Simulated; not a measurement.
GaEt2H (C4H11Ga). Charge 0, multiplicity 1. Geometry PBE-D4/def2-SVP; atoms count from 1.

```xyz
16

Ga   -0.001   -0.007   -0.423
C    -0.194    1.740    0.519
C     0.106    2.992   -0.315
H     0.427    1.708    1.442
H    -1.246    1.759    0.889
H    -0.080    3.932    0.251
H     1.164    3.022   -0.649
H    -0.517    3.035   -1.233
C     0.165   -1.720    0.585
C    -0.084   -3.003   -0.217
H    -0.498   -1.663    1.477
H     1.199   -1.715    1.006
H     0.082   -3.920    0.389
H    -1.124   -3.054   -0.601
H     0.583   -3.071   -1.102
H     0.019   -0.035   -2.018
```

Q: Estimate the Mulliken populations from the PBE0/def2-TZVP orbitals of the program.

A: 
```tsv
atom	charge (e)
Ga1	0.33
C2	-0.38
C3	-0.35
H4	0.13
H5	0.12
H6	0.12
H7	0.12
H8	0.12
C9	-0.38
C10	-0.35
H11	0.13
H12	0.12
H13	0.12
H14	0.12
H15	0.12
H16	-0.09
```
Mulliken values depend strongly on the basis.

Q: And the Mayer bond orders between heavy atoms (over 0.3)?

A: Ga1–C2 0.97 (1.99 Å); Ga1–C9 0.97 (1.99 Å); C2–C3 1.00 (1.53 Å); C9–C10 1.00 (1.53 Å).
